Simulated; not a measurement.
Total energies of Cu(amdMe)(C3H6) (C₇H₁₅CuN₂) from the program at PBE-D4/def2-TZVP, gas phase (1 Eh = 27.2114 eV = 2625.5 kJ/mol). The reference geometry is relaxed at PBE-D4/def2-SVP.

```xyz
25

Cu   -0.436    0.680    0.544
N    -1.127   -1.074   -0.146
C    -2.125   -2.096   -0.018
C    -0.125   -1.124   -1.032
C     0.049   -2.265   -2.005
N     0.675   -0.054   -0.956
C     1.827    0.161   -1.787
H    -2.686   -2.297   -0.965
H    -2.876   -1.788    0.737
H    -1.717   -3.082    0.322
H    -0.795   -2.287   -2.726
H     0.036   -3.237   -1.470
H     0.991   -2.189   -2.577
H     2.277    1.145   -1.544
H     1.598    0.180   -2.881
H     2.635   -0.599   -1.642
C    -1.176    1.777    2.032
C    -0.019    2.381    1.501
C     1.340    2.319    2.153
H    -1.127    1.202    2.975
H    -2.181    2.123    1.738
H    -0.153    3.192    0.759
H     2.152    2.239    1.401
H     1.536    3.240    2.746
H     1.429    1.455    2.842
```

```csv
state,geometry,energy (Eh)
charge 0 singlet,reference,-2025.23475
charge 1 doublet,reference,-2024.98916
charge 1 doublet,relaxed at PBE-D4/def2-SVP,-2024.99377
free Cu atom (doublet),–,-1640.24447
free N atom (quartet),–,-54.53214
free C atom (triplet),–,-37.79597
free H atom (doublet),–,-0.49962
```

Single mean-field runs in def2-TZVP are fitted with def2-universal-jkfit.

Work out the vertical ionisation energy to the doublet.

E(charge 1 doublet) − E(charge 0 singlet) = -2024.98916 − (-2025.23475) = 0.24559 Eh = 6.68 eV. For comparison, −ε of the highest occupied level is 4.02 eV at this level, 2.66 eV less.

How much does the charge 1 doublet relax, and what is the adiabatic ionisation energy?

Relaxation: -2024.98916 − (-2024.99377) = 0.00461 Eh = 0.13 eV. Adiabatic ionisation energy: 0.24098 Eh = 6.56 eV, without zero-point energy. 

What is the binding energy per atom against free atoms?

Atoms: 1 × (-1640.24447) + 2 × (-54.53214) + 7 × (-37.79597) + 15 × (-0.49962) = -2021.37484 Eh. Binding: -2021.37484 − (-2025.23475) = 3.85991 Eh = 105.03 eV, or 4.20 eV for each of 25 atoms (no zero-point energy, no counterpoise term).

The restricted singlet is unstable towards broken spin symmetry in Hartree–Fock (as tested in another run); at PBE-D4/def2-TZVP this wasn't settled.

Cost: 3 timed runs behind this (PBE-D4/def2-TZVP single point; inputs of 25 atoms) took 3.4 to 6 s of wall time each, on one NVIDIA H100 GPU, with 2 threads of AMD EPYC 7R13. Launch command: `dft run in.yaml --threads 2 --pin off --events-out ev --progress --plain --max-ram 22528MiB --backend cuda --devices 0, --max-vram 18GiB`. The hosts and some GPUs were shared with other jobs. The program was a development build.
